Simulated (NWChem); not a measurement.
```tsv
	SMILES	formula	geometry optimised at
A	ClC1=C[SiH2][SiH2]1	C2H5ClSi2	PBE0/def2-SVP
B	[Cl][Al]([Cl])[GeH3]	AlGeH3Cl2	PBE0/def2-SVP
C	NC[SiH2]N	CH8N2Si	PBE0/def2-SVP
D	C[C](C)(C)[GeH3]	C4H12Ge	PBE-D3(BJ)/def2-SVP
```

Q: Rank by dipole moment, lowest first, as NWChem gives it at B3LYP/6-31G*. Flexible species stand in one conformer each, which need not be the lowest.

A: D (0.85 D), A (1.40 D), B (1.85 D), C (2.12 D)
